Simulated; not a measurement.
A set of 12 reactions (redistribution), with CCSD(T)/CBS values in kJ/mol:

| reaction | ΔE |
| --- | --- |
| `[CH3][GeH]([F])[CH]=O` + `CBO` → `[CH3][GeH]([OH])[F]` + `CBC=O` | 78.0 |
| `[CH3][Mo]([OH])(=[S])=[S]` + `[NH2][Ge]([NH2])([F])[F]` → `[NH2][Mo]([OH])(=[S])=[S]` + `[CH3][Ge]([NH2])([F])[F]` | -47.5 |
| `C[O][Al]([F])[Br]` + `F[CH2][AlH][SiH3]` → `[F][Al]([F])[Br]` + `CO[CH2][AlH][SiH3]` | -59.9 |
| `CN[AsH]C` + `[AlH2][BH]Cl` → `C[AsH][AlH2]` + `CNBCl` | -257.1 |
| `CB/C=C/[SiH3]` + `OB1CO1` → `[SiH3]B1CO1` + `CB/C=C/O` | 154.3 |
| `[F][SnH2][Br]` + `[F][Ti]([Cl])([Cl])[Cl]` → `[Cl][SnH2][Br]` + `[F][Ti]([F])([Cl])[Cl]` | -47.3 |
| `N[SiH](Cl)Cl` + `N[SiH]([SiH3])Cl` → `N[SiH](Cl)[Si](N)(Cl)Cl` + SiH₄ | -5.2 |
| `NC([SiH3])[SiH2]O` + `OB[NH][AlH2]` → `OBN[SiH2]O` + `N[CH]([AlH2])[SiH3]` | 34.1 |
| `[OH][Al]([Cl])[O][SiH3]` + `[O]=[Ta]([OH])([Cl])[Cl]` → `[SiH3][O][Al]([Cl])[Cl]` + `[O]=[Ta]([OH])([OH])[Cl]` | 8.4 |
| `CN[AsH]C` + `[NH2][AlH][SiH3]` → `C[AsH][SiH3]` + `C[NH][AlH][NH2]` | -133.0 |
| `[NH2][W](=[O])(=[O])[Cl]` + `O[AsH2]` → `[O]=[W](=[O])([OH])[Cl]` + `N[AsH2]` | -9.6 |
| `C=NBCCl` + `[CH3][GeH]([Cl])[Cl]` → `C=NBC` + `Cl[CH2][GeH]([Cl])[Cl]` | 25.6 |

Calculated with an electronic-structure code (gas phase, PBE0-D4/def2-TZVP geometries, no zero-point term in ΔE). CBS: MP2 limit from def2 TZ/QZ plus the TZ coupled-cluster correction, frozen cores. This one scheme is used for every species. Double bonds are as drawn, so ΔE can hold a change between cis and trans. Functionals use def2-TZVPP. B3LYP here is the variant with VWN-RPA as its local correlation; programs differ in this. Elements past krypton have def2 core potentials. For As, Br, Ge, Mo, Sn, Ta, Ti, W outer-core shells are correlated without core-valence functions, which leaves a few kJ/mol of doubt a bond. Scalar relativity is left out up to krypton. One conformer a species, not always the lowest.

Task: Give the mean, mean absolute and largest difference (level minus CCSD(T)/CBS, kJ/mol) for: PBE0-D4, ωB97X-V, PBE, r2SCAN, PBE0, B3LYP, HF/def2-TZVPP, SCS-MP2/def2-TZVPP, CCSD/def2-TZVPP, CCSD(T)/def2-TZVPP, MP2/def2-QZVPP, SCS-MP2/def2-QZVPP, HF/CBS(def2), MP2/CBS(def2). (Best estimate.)

Result: the program gave:
```
             level  mean  mean absolute  largest
           PBE0-D4  -2.6            5.1    -16.0
           ωB97X-V  -1.5            4.6    -12.5
               PBE  -2.2            7.0    -27.5
            r2SCAN  -2.9            4.3    -14.7
              PBE0  -2.0            6.0    -17.6
             B3LYP  -0.3            4.8     13.2
     HF/def2-TZVPP   1.3            8.5     20.0
SCS-MP2/def2-TZVPP   1.0            1.6      5.3
   CCSD/def2-TZVPP   0.8            3.0    -11.5
CCSD(T)/def2-TZVPP   0.8            2.0      5.1
    MP2/def2-QZVPP  -0.7            4.1     -7.6
SCS-MP2/def2-QZVPP   0.7            1.9      6.0
      HF/CBS(def2)   1.7            8.4     18.3
     MP2/CBS(def2)  -1.1            4.5     -9.5
```

The largest T1 diagnostic in the set is 0.025, for `[CH3][Mo]([OH])(=[S])=[S]` (customary mark 0.02).

CCSD(T)/CBS is a level of theory with its own doubt, and the functionals carry their triple-zeta basis error, so these figures describe this set and don't rank the functionals.

Wall times of runs on species here (4 to 14 atoms): PBE0-D4/def2-TZVPP single point (47 runs), 0.45 to 7 s each on 2 to 4 threads, plus one NVIDIA H100 GPU for one of the runs; wB97X-V/def2-TZVPP single point (47 runs), 1.9 to 22 s each on 2 to 4 threads, plus one NVIDIA H100 GPU for one of the runs; CCSD(T)/def2-QZVPP single point (2 runs), 10 to 12 s each on 2 threads, plus one NVIDIA H100 GPU for one of the runs; PBE0-D4/def2-TZVP relaxation (47 runs), 2 s to 2.2 min each on 2 to 4 threads, plus one NVIDIA H100 GPU for 2 of the runs; CCSD(T)/def2-TZVPP single point (47 runs), 1 s to 18 min each on 2 to 4 threads, plus one NVIDIA H100 GPU for 4 of the runs; PBE0-D4/def2-TZVP vibrational analysis (39 runs), 9 s to 5.1 min each on 2 to 4 threads, plus one NVIDIA H100 GPU for one of the runs. They ran on various AMD EPYC, Arm Neoverse and Intel Xeon processors (where recorded). Some hosts and some GPUs were shared, so the times are rough. The program was a development build.
